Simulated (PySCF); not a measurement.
Isomers of C2H6OSi. Isolated molecules, 0 K electronic values unless said otherwise. One relaxed conformer stands for each flexible species; it need not be the lowest. Strings in code marks are SMILES.

The dipole moment from two functionals at the same geometries (B3LYP-D3(BJ)/def2-TZVP), both in PySCF: PBE-D3(BJ)/def2-TZVP and B3LYP-D3(BJ)/def2-TZVP. B3LYP has the VWN-RPA correlation part, as in Gaussian. 

```tsv
species	PBE-D3(BJ)/def2-TZVP (D)
`C[Si](C)=O`	4.49
`C[C@@H]1O[SiH2]1`	1.63
`C1OC[SiH2]1`	1.30
`C[Si@@H]1CO1`	2.16
`C1CO[SiH2]1`	1.73
```

**Question.** What does B3LYP-D3(BJ)/def2-TZVP give for each?

**Answer.** 
- `C[Si](C)=O`: 4.70
- `C[C@@H]1O[SiH2]1`: 1.85
- `C1OC[SiH2]1`: 1.54
- `C[Si@@H]1CO1`: 2.35
- `C1CO[SiH2]1`: 1.82
Over these rows, drawn at random from the members with no instability flagged (it was tested for open shells, ions and some series alone), PBE minus B3LYP-D3(BJ): mean -0.19 D, from -0.25 D to -0.09 D.
